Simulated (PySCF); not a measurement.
## A ladder of Hamiltonians for Cm⁸⁴⁺ (curium, charge +84)

Occupied: 1s1/2, 2s1/2, 2p1/2, 2p3/2, 3s1/2. Hartree-Fock calculated with PySCF 2.14 in an even-tempered Gaussian basis (16 s from 16 bohr⁻², ratio 2.7; 14 p from 19 bohr⁻², ratio 2.7), Gaussian nucleus throughout. NR is non-relativistic, sf-X2C the spin-free one-electron X2C Hamiltonian, X2C adds the bare one-electron spin-orbit term, X2C-SNSO screens it by Boettger's factors, DC is four-component Dirac-Coulomb, and the Gaunt and Breit terms are added at first order (total energies over the DC spinors, levels after relaxing the spinors in that mean field). QED terms are absent. Levels marked empty are virtual spinors of this ion; the basis has s and p functions only, so 3d, which can lie below the n = 4 levels, is absent.

```
Hamiltonian  E (hartree)  E − E(DC) (hartree)  CPU seconds
         NR  -18459.7756            2619.6639         0.43
     sf-X2C  -20974.7351             104.7044         0.33
        X2C  -21067.4753              11.9642         0.33
   X2C-SNSO  -21063.0392              16.4004         0.33
         DC  -21079.4395               0.0000           17
   DC+Gaunt  -21043.6480              35.7916           29
   DC+Breit  -21046.6601              32.7795           79
```

```tsv
level (eV)	NR	sf-X2C	X2C	X2C-SNSO	DC	DC+Gaunt	DC+Breit
1s1/2	-118738.9	-137787.2	-137706.6	-137710.5	-137942.4	-137362.5	-137399.6
2s1/2	-27302.6	-32946.6	-32926.3	-32927.2	-32967.1	-32896.6	-32902.6
2p1/2	-26779.2	-28528.6	-32264.1	-32157.7	-32196.8	-32076.8	-32086.8
2p3/2	-26779.2	-28528.6	-27271.6	-27295.6	-27318.9	-27248.1	-27258.6
3s1/2	-11573.0	-13366.8	-13363.1	-13363.3	-13373.1	-13353.8	-13356.3
3p1/2 (empty)	-11262.1	-11975.9	-12984.9	-12956.8	-12967.3	-12936.4	-12940.1
3p3/2 (empty)	-11262.1	-11975.9	-11625.9	-11632.6	-11637.8	-11619.2	-11623.0
4s1/2 (empty)	-6294.3	-7013.0	-7011.6	-7011.7	-7015.2	-7008.2	-7009.3
```

| interval (eV) | X2C | X2C-SNSO | DC | DC+Gaunt | DC+Breit |
| --- | --- | --- | --- | --- | --- |
| 2p3/2 − 2p1/2 | 4992 | 4862 | 4878 | 4829 | 4828 |
| 3p3/2 − 3p1/2 | 1359 | 1324 | 1330 | 1317 | 1317 |

Weight of the small component: 1s1/2 0.141, 2s1/2 0.0342, 2p1/2 0.0342, 2p3/2 0.0287, 3s1/2 0.0135, 3p1/2 0.0133, 3p3/2 0.0118, 4s1/2 0.00655.

Koopmans' value for the highest occupied level at DC+Breit: 13356.3 eV, against an ionisation energy of 13350 ± 200 eV (theoretical estimate listed by NIST; NIST Atomic Spectra Database, ionization energies); the former lacks relaxation, correlation, QED and recoil.

The whole ladder took 130 s of wall time on 1 thread of Neoverse-N1 (shared host), launched as `OMP_NUM_THREADS=1 python relrun2.py TASK.json OUT` (a driver that calls PySCF for each Hamiltonian).
